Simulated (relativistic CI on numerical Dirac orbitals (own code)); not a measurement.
**What each ingredient does to the levels of Rf XCIII**

Base calculation: Dirac-Coulomb-Breit CI, orbitals from a KLI potential per configuration, a model potential for QED, unscaled Slater integrals.

CI space (outside the closed core [Ne]): 3s2, 3s.3p, 3p2, 3s.3d, 3d2, 3p.3d, 3p.4s, 3s.4s, 3d.4s, 3s.4p, 3s.4d, 3s.4f, 3s.5s, 3s.5p, 4s2, 3s.5d. Levels of other configurations are missing.

The lowest level and the first level of each name with at least 55 % of one term (blank where a level has no safe partner in the second run):

```csv
Level,Base (eV),Shift (eV)
3s2 1S_0,0.00,0.00
3s.3p 3P°_0,249.05,-4.10
3s.3p 3P°_1,275.42,-3.40
3p2 3P_0,587.90,-7.14
3s.3p 3P°_2,2271.30,-4.17
3s.3p 1P°_1,2328.96,-1.95
3p2 3P_1,2585.06,-4.06
3s.3d 3D_1,2599.61,-4.87
3p.3d 3F°_2,2863.56,-4.75
3s.3d 3D_3,2994.41,-4.67
3s.3d 1D_2,3020.59,-7.19
3p2 3P_2,4617.31,-4.54
3p2 1S_0,4648.56,-2.09
3p.3d 3P°_1,4926.54,-4.99
```

At this charge energies of transitions that change n are usually good to better than 1 %, and those within a shell (Δn = 0) to a few per cent.

Q: One thing was changed in a second run, which moved the levels as shown. Which?
A. Breit term removed
B. configuration mixing switched off
C. QED terms removed

A: B. Configuration mixing switched off. Without mixing, levels that were pushed by configurations of the same parity and J return to their single-configuration places.

LS names give the leading component of a level, which can be under half, so a name can repeat, a term be missing and a line seem to break the LS rules.

Cost: of two timed runs behind this, the shorter needed 0.94 s of wall time and the longer 0.95 s, on one thread (processor not recorded).
